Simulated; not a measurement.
Results of a calculation; reference values are marked as such.
The nobelium ion No71+, configuration [Ar] 3d10 4s2 4p1 (the NIST ground configuration).

Code: a radial shooting solver on a logarithmic mesh with Libxc functionals. Model: non-relativistic Kohn-Sham, LB94 model potential, spin-polarised, spherical densities, point nucleus; open shells are filled with parallel spins first (spin-orbit coupling, left out, can overturn this in heavy ions); relativity is left out, which matters for an element this heavy.

Energy parts (hartree):
| part | energy |
|---|---|
| kinetic | 28151.1595 |
| electron-nucleus | -60089.7883 |
| Hartree | 4133.3513 |
(The LB94 potential has no energy functional, so no total or exchange-correlation energy is given.)

Orbitals (lengths in bohr, moments of r in powers of bohr; r(90%) holds 90 % of the orbital's charge):
orbital  occ.  eigenvalue (hartree)       <r^4>  r(90%)  <1/r>
1s up       1             -4758.307   2.153e-07  0.0263  101.5
1s down     1             -4758.305   2.153e-07  0.0263  101.5
2s up       1             -983.9765  0.00003269  0.0941  24.24
2s down     1             -983.9472  0.00003269  0.0941  24.24
2p up       3             -961.5158  0.00002008  0.0834  24.29
2p down     3             -961.4617  0.00002009  0.0834  24.29
3s up       1             -373.7092   0.0009205   0.215  9.863
3s down     1             -373.7199   0.0009213   0.215  9.859
3p up       3             -362.9359   0.0007814   0.208  9.832
3p down     3             -362.9313   0.0007822   0.208  9.828
3d up       5             -343.3092   0.0004762   0.185  9.767
3d down     5             -343.2958   0.0004767   0.185  9.766
4s up       1             -194.2198     0.01075   0.395  5.194
4s down     1             -194.1076     0.01072   0.394  5.205
4p up       1             -189.3415     0.01017   0.390  5.161
4p down     0             -189.2512     0.01013   0.390  5.172
4d up       0             -180.9503    0.008577   0.376  5.085
4d down     0             -180.9174    0.008532   0.376  5.095
5s up       0             -119.5232     0.07083   0.628  3.224
5s down     0             -119.4057     0.07094   0.628  3.221

The highest occupied level is 4p up at -5152.2 eV. The spin density at the nucleus is -7.53 e/bohr^3 (1s -4.25, 2s 4.26, 3s 8.71, 4s -16.24). Summed over all electrons, <r^2> = 0.6475 bohr^2, which gives a Langevin (diamagnetic) susceptibility term of -0.513 x 10^-6 cm^3/mol. The density falls to 0.001 e/bohr^3 at r = 0.69 bohr. Spin moment in Bohr magnetons: 1. For comparison, the ionisation energy in NIST's Atomic Spectra Database is 5850 eV (theoretical). In exact Kohn-Sham theory the highest level is minus the ionisation energy, but local and semilocal functionals leave it too shallow, through self-interaction and a potential that decays too fast; potentials with the right tail come closer. The electron density at the nucleus is 7.706e+05 e/bohr^3.

Time and hardware: the run behind this took 0.14 s (wall time) on one thread (processor not recorded).
